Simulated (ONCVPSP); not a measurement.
## Pseudopotential generation for strontium: ONCV, PBE, scalar-relativistic.

ONCVPSP 4.0.1 was run on this input:

```
# ATOM AND REFERENCE CONFIGURATION
# atsym  z   nc   nv     iexc    psfile
  Sr 38.00    6    2        4      upf
#
#   n    l    f
    1    0    2.00
    2    0    2.00
    2    1    6.00
    3    0    2.00
    3    1    6.00
    3    2   10.00
    4    0    2.00
    4    1    6.00
#
# PSEUDOPOTENTIAL AND OPTIMIZATION
# lmax
    2
#
#   l,   rc,      ep,       ncon, nbas, qcut
    0    1.75    0.00    5    8    6.40
    1    2.35    0.00    3    8    7.40
    2    2.50    0.06    4    8    3.30
#
# LOCAL POTENTIAL
# lloc, lpopt,  rc(5),   dvloc0
    4    5    1.60    6.00
#
# VANDERBILT-KLEINMAN-BYLANDER PROJECTORs
# l, nproj, debl
    0    2    2.20
    1    2    0.70
    2    1    2.30
#
# MODEL CORE CHARGE
# icmod, fcfact, rcfact
    3    2.25    1.75
#
# LOG DERIVATIVE ANALYSIS
# epsh1, epsh2, depsh
   -4.00    5.00    0.02
#
# OUTPUT GRID
# rlmax, drl
    6.00    0.01
#
# TEST CONFIGURATIONS
# ncnf
    4
# nvcnf
#   n    l    f
    3
    4    0    2.00
    4    1    6.00
    5    0    2.00
#
    3
    4    0    2.00
    4    1    6.00
    5    0    1.00
#
    3
    4    0    2.00
    4    1    6.00
    5    0    1.50
#
    3
    4    0    2.00
    4    1    5.00
    5    0    2.00
#
```

Command:

```bash
oncvpsp.x < Sr.dat > Sr.out
```

Resulting log (shortened: citation, most of the input echo, consistency checks and plot data are left out):

```
[... start of the log left out ...]
         0.00010     0.00272       15.07
         0.00001     0.00027       18.72

Calculating optimized projector #   2

 for l=   1

    Fraction of norm inside rc  0.092818
    Optimizing pswf for qcut=   7.39 a_B^-1,  ecut=  27.34 Ha
    Residual kinetic energy error=  8.97D-10 Ha

    Energy error per electron        Cutoff
         Ha          eV             Ha
         0.01000     0.27211        5.10
         0.00100     0.02721        7.16
         0.00010     0.00272       14.16
         0.00001     0.00027       18.36

WARNING wellstate: moderately localized bound state found for n= 4 l=  2
WARNING scattering state with energy  0.05000000
WARNING will be used for the first projector

   Wellstate for l =  2  n =  5
     eigenvalue =   0.0500
     asymptotic potential =   0.5500
     half-point radius =  5.0992

Calculating optimized projector #   1

 for l=   2

    Fraction of norm inside rc  0.202735
    Optimizing pswf for qcut=   3.30 a_B^-1,  ecut=   5.44 Ha
    Residual kinetic energy error=  4.10D+00 Ha
 ERROR pspot:  first pseudo wave function has node,          program will stop
 ERROR pspot: try changing psp parameters for this l
```

The run stopped because the optimised pseudo-wave of the first projector has a node, so the radial equation cannot be inverted for a potential.

The run took about 0.85 s on one core of a shared server CPU.
